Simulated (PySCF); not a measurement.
Induced dipoles and field energies

Species: B(NHMe2)H3, C2H10BN.
Structure used (PBE0-D3(BJ)/def2-SVP), in Å, numbered top down from 1:
```
atom  x, y, z in Å
B1     0.146    0.292   -1.477
N2     0.163    0.305    0.154
C3     0.957   -0.800    0.701
C4    -1.193    0.339    0.713
H5     0.628    1.181    0.398
H6     1.972   -0.745    0.290
H7     0.505   -1.745    0.374
H8     0.989   -0.766    1.802
H9    -1.173    0.386    1.813
H10   -1.723    1.208    0.306
H11   -1.722   -0.568    0.392
H12    1.323    0.335   -1.820
H13   -0.485    1.289   -1.809
H14   -0.408   -0.756   -1.794
```

Level: wB97X-D/def2-SVPD (PySCF); nuclei fixed, core orbitals frozen in the response. Permanent dipole (-0.007, -0.070, 5.224) D (1 au = 2.5417 D). Static polarisability (au):

```
x   55.17 -2.30 -1.04
y   -2.30 52.06 -1.95
z   -1.04 -1.95 56.07
```

Only the terms in μ and α are kept: μ(F) = μ + αF and ΔE = −μ·F − ½ F·αF.

(1) A field of 0.001 au (0.051 V/Å) is applied along each axis in both senses. Find the induced dipole, the size of the total dipole and the two energy terms.

(2) For the field (-0.0003, -0.0002, -0.0004) au, what is the induced dipole, and what angle does it make with the field?

(3) Which field along μ doubles the dipole in that direction (linear response)?

(4) What field makes μF equal to kT at 100 K?

(5) A unit point charge sits 11 Å away. Estimate the induction energy −αe²/2R⁴ with the mean polarisability, treating the molecule as a point.

Answers

(1) 
```csv
field along,induced x (D),induced y (D),induced z (D),total size (D),−μ·F (kJ/mol),−½F·αF (kJ/mol)
+x,0.140,-0.006,-0.003,5.224,+0.007,-0.072
−x,-0.140,0.006,0.003,5.229,-0.007,-0.072
+y,-0.006,0.132,-0.005,5.219,+0.072,-0.068
−y,0.006,-0.132,0.005,5.233,-0.072,-0.068
+z,-0.003,-0.005,0.143,5.367,-5.396,-0.074
−z,0.003,0.005,-0.143,5.082,+5.396,-0.074
```

(2) αF = (-0.040, -0.023, -0.055) D, at 3.5° to the field. The polarisability along this direction, F·αF/F², is 52.35 au, against a mean of 54.43 au.

(3) The polarisability along the dipole is 56.12 au, so F = 2.0555 au / 56.12 au = 0.0366 au = 1.88 V/Å; higher-order terms are ignored.

(4) kT = 0.3167 × 10⁻³ Eh, so F = 0.000154 au = 0.792 MV/cm.

(5) R = 20.79 bohr, so the energy is −54.4/(2 × 20.79⁴) Eh = -0.383 kJ/mol. The charge–dipole term at its most favourable orientation, −μe/R², is -12.5 kJ/mol.

Isolated species at its PBE0-D3(BJ)/def2-SVP geometry, gas phase.

These values come from a run that also computed excited states. The run took 45 s wall (with the writing of density and orbital grids) on one thread, AMD EPYC (x86_64), shared host with 64 logical CPUs at a one-minute load of 52, and the process peaked at 0.78 GiB of memory.

wB97X-D is run here without its empirical dispersion term; that term would change no orbital, density or response property at a fixed geometry.
